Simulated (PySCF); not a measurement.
C₃H₉FMgSi (SMILES C[Si](C)(C)[Mg][F]), singlet, geometry from GFN2-xTB (such geometries of metal compounds can be far from the true shape), atoms displaced at random by about 0.08 Å a coordinate.

PySCF was given this input:
```python
from pyscf import gto, scf, dft

mol = gto.M(
    atom='''
Mg    0.69066818    1.37334765    0.84802447
F     1.26705162    2.61348891    1.64535286
Si   -0.25064235   -0.59356083   -0.37038024
C    -2.30300550   -0.59267709   -0.13800609
C     0.44131680   -2.11300139    0.32169085
C     0.15364758   -0.53014110   -2.19015268
H    -2.58366828   -1.54461451   -0.60324587
H    -2.49493571   -0.64716492    0.87537222
H    -2.68939640    0.31937382   -0.59437310
H     0.14974080   -2.24622487    1.37308735
H     1.48817152   -2.26250498    0.29431430
H    -0.07770026   -3.14556398   -0.15562082
H     1.16488708   -0.53711094   -2.46497770
H    -0.14893995    0.26598398   -2.59746443
H    -0.25351928   -1.30119608   -2.80756476
''',
    basis='sto-3g',
    verbose=3,
)

mf = dft.RKS(mol)
mf.xc = 'b3lyp'
mf.kernel()
g = mf.nuc_grad_method()
grad = g.kernel()
```

**Question.** Estimate the nuclear repulsion energy that B3LYP/STO-3G, gradient (PySCF) returns for this input.

**Answer.** 322.7689 Eh

**Question.** What number of basis functions does B3LYP/STO-3G, gradient give?

**Answer.** 47

**Question.** Give the HOMO-LUMO gap at the level B3LYP/STO-3G, gradient.

**Answer.** 8.73 eV

**Question.** What is the computed dipole moment (B3LYP/STO-3G, gradient)?

**Answer.** 1.77 D

**Question.** What HOMO energy does B3LYP/STO-3G, gradient give?

**Answer.** -2.84 eV

**Question.** Roughly what does it cost on one core?

**Answer.** about 12 core-seconds (a rough figure).
